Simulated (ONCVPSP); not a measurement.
## Transferability test, ONCV potential for uranium (U)

U (Z = 92), optimised norm-conserving Vanderbilt (ONCV), made with ONCVPSP 4.0.1 (LDA (Perdew-Wang 92), non-relativistic). Core [Xe] 4f14, reference 5d10 5f3 6s2 6p6 6d1 7s2. Waves: 6s+7s: rc 3.20 bohr, ncon 4, nbas 7, qcut 4.6 1/bohr, 2 projectors; 6p: rc 2.45 bohr, ncon 5, nbas 9, qcut 5.3 1/bohr, 2 projectors, debl 3 Ha; 5d+6d: rc 1.35 bohr, ncon 5, nbas 9, qcut 13.5 1/bohr, 2 projectors; 5f: rc 1.65 bohr, ncon 4, nbas 9, qcut 9.7 1/bohr, 2 projectors, debl 1.1 Ha. Local part: polynomial inside 1.25 bohr (lpopt 4, dvloc0 1.5 Ha). Core correction: none.

Energies are relative to the spin-unpolarised reference configuration 5d10 5f3 6s2 6p6 6d1 7s2; without spin polarisation the order of configurations can differ from experiment.

Problem. Give the all-electron excitation energy and the error of the potential for: 5d10 5f3 6s2 6p6 6d1 7s1; 5d10 5f3 6s2 6p6 6d1 7s0; 5d10 5f3 6s2 6p6 6d0 7s0; 5d10 5f3 6s2 6p6 6d2 7s0.

Solution.

```tsv
valence configuration	charge	ΔE all-electron (eV)	error AE − PS (meV)
5d10 5f3 6s2 6p6 6d1 7s1	+1	5.792	-0.3
5d10 5f3 6s2 6p6 6d1 7s0	+2	16.300	-2.3
5d10 5f3 6s2 6p6 6d0 7s0	+3	35.582	-2.6
5d10 5f3 6s2 6p6 6d2 7s0	+1	4.977	-3.2
```

Levels in the configuration 5d10 5f3 6s2 6p6 6d1 7s1:

```tsv
level	all-electron (eV)	pseudo (eV)
5d	-110.845	-110.884
5f	-15.599	-15.615
6s	-41.700	-41.712
6p	-27.980	-27.980
6d	-9.198	-9.198
7s	-8.104	-8.105
```

Note: ghosts flagged at negative energy: s at -54.8 eV; GHOST(+) flagged for p at 98.8 eV. A true bound ghost makes a file unfit for plane-wave use.

The ONCVPSP run behind this took 5.3 s of wall time on one thread (processor not recorded).
